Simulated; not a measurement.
Problem. Successive ionisation energies (eV) of one element, from differences of total energies of ions in their ground configurations, starting at charge 0: 11.588, 19.794, 28.529, 40.560, 50.648, 60.982, 91.379, 105.39, 156.65, 177.13, 198.08, 219.44, 241.15. All-electron calculation, scalar-relativistic Kohn-Sham, PBE, spin-polarised, spherical densities, finite nucleus; open shells are filled with parallel spins first (spin-orbit coupling, left out, can overturn this in heavy ions); Fermi nuclear charge, rms radius 5.6915 fm. Program: a radial shooting solver on a logarithmic mesh with Libxc functionals. Which element is it?

Solution. Radon (Z = 86). The first species listed is Rn in [Rn], the last Rn12+ in [Xe] 4f14 5d6.

Cost: 14 timed runs behind this took 0.25 to 2.9 s of wall time each (median 0.28 s), on one thread (processor not recorded).
